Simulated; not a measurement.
Input:
A basis named .json is the Basis Set Exchange file of that set.

Input:
```yaml
crystal:
  periodic: [false, false, false]
  atoms:
    - {symbol: Fe, position_ang: [-0.00000000, -0.00000000, -0.05817560]}
    - {symbol: H, position_ang: [0.00000000, 0.00000000, 1.51256555]}
basis:
  gaussian:
    orbitals: def2-QZVPPD.json
    fitting: {mean_field: def2-universal-jkfit, correlation: def2-QZVPPD-RIFIT.json}
total_charge: -1
magnetization: {spin_polarized: true, initial_magnetization: 4}
correlation: {method: mp2, electrons: outside_noble_gas}
```

Question: What final total energy does it print?

Answer: -1263.21361 Eh (RI-MP2/def2-QZVPPD). The basis has 133 functions.

This state (charge -1, quintet) is run at the relaxed geometry of the species with charge 0 and multiplicity 4.

The determinant is spin-contaminated: <S^2> is 6.53 against 6.00 for a pure state.
